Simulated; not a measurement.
Results at the PBE0-D4/def2-TZVP geometry: size of the dipole moment (PBE/def2-TZVPP) 1.01 D; HOMO–LUMO gap (PBE0/def2-TZVPP) 7.06 eV; HOMO–LUMO gap (ωB97M-V/def2-TZVPP) 11.35 eV.

Each molecule was computed in one conformer, which needn't be the lowest.

(1) Which molecule gave them?
A. `OC/C=C/Cl`
B. `[CH3][GeH2][CH2][AlH2]`
C. `C#C[SiH](O)[AlH][CH3]`
D. `C/C(Cl)=C\O`

## Answers

(1) A. The others give `C#C[SiH](O)[AlH][CH3]`: 1.14, 5.27, 8.91; `[CH3][GeH2][CH2][AlH2]`: 2.21, 6.89, 10.64; `C/C(Cl)=C\O`: 2.11, 7.01, 10.79.

Wall-clock time of a run on species here: PBE0-D4/def2-TZVP vibrational analysis, 2 min. It ran on 4 threads of Intel Xeon Platinum 8259CL. Shared host; development build.
